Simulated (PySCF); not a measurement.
B(H)2(F)(AsH3) (AsBFH5), SMILES BF.[AsH3] (of its parts, which are bonded in the computed structure), neutral, multiplicity 1. Atoms are numbered in the order given.

```xyz
8

B      0.6655    -1.6818     0.0000
H      1.2348    -1.5445     1.0597
H      1.2348    -1.5445    -1.0597
F     -0.4984    -2.3450     0.0000
As    -0.0293     0.8397     0.0000
H     -0.7598     1.5626    -1.1244
H     -0.7598     1.5626     1.1244
H      1.1753     1.7696     0.0000
```
Charge 0, spin multiplicity 1.

Coordinates come from a B3LYP-D3(BJ)/def2-SVP optimisation.

Method: PBE0/pcSseg-1 in PySCF.

GIAO shieldings, no solvent; atoms listed in one row are averaged. δ = σ(ref) − σ: ¹¹B against BF3 (σ = 88.8 ppm); ¹H against TMS (σ = 31.56 ppm); ¹⁹F against CFCl3 (σ = 167.2 ppm); ⁷⁵As against AsH3 (σ = 1910.2 ppm), references at their B3LYP-D3(BJ)/def2-TZVP geometries, non-relativistic.

| nucleus | atoms | count | δ (ppm) |
|---|---|---|---|
| ¹¹B | B1 | 1 | 14.0 |
| ¹H | H2, H3 | 2 | 5.41 |
| ¹H | H6, H7 | 2 | 3.55 |
| ¹H | H8 | 1 | 3.28 |
| ¹⁹F | F4 | 1 | -124.7 |
| ⁷⁵As | As5 | 1 | 101.3 |
